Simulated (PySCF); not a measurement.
Electron correlation in Ac⁷⁴⁺ (actinium, charge +74)

[Ne] 3s2 3p3, high-spin 4S determinant. All numbers are calculated (PySCF 2.14, the spin-free X2C one-electron Hamiltonian (Gaussian nucleus), in an even-tempered Gaussian basis (17 s from 25 bohr⁻², ratio 2.5; 12 p from 33 bohr⁻², ratio 2.5; 4 d from 120 bohr⁻², ratio 2.7; 4 f from 190 bohr⁻², ratio 2.7)). Frozen: 1s2; 13 electrons correlated; the 17 highest virtual orbitals of each spin left out.

```tsv
level	correlation energy (mhartree)
CCSD	-599.33
(T)	-0.31
CCSD(T)	-599.64
```

Diagnostics: T1 = 8.0e-05, D1 = 0.0002, largest double amplitude 0.012.

Spin-orbit coupling is strong in this species (close to jj coupling), so the high-spin LS determinant is a model state, not a physical level.

Cost of the coupled-cluster step: about 23 core-seconds, for 13 correlated electrons.

At this charge the one-electron X2C treatment keeps the bare 1/r₁₂, with no two-electron picture change or Breit term. The effect here is smaller than on the frozen 1s shell; and a scalar Hamiltonian misses the large spin-orbit splitting of the p shells, which matters for ns² → np² pairs.

Spin-orbit coupling is strong in this species, so the high-spin LS determinant is a model state.
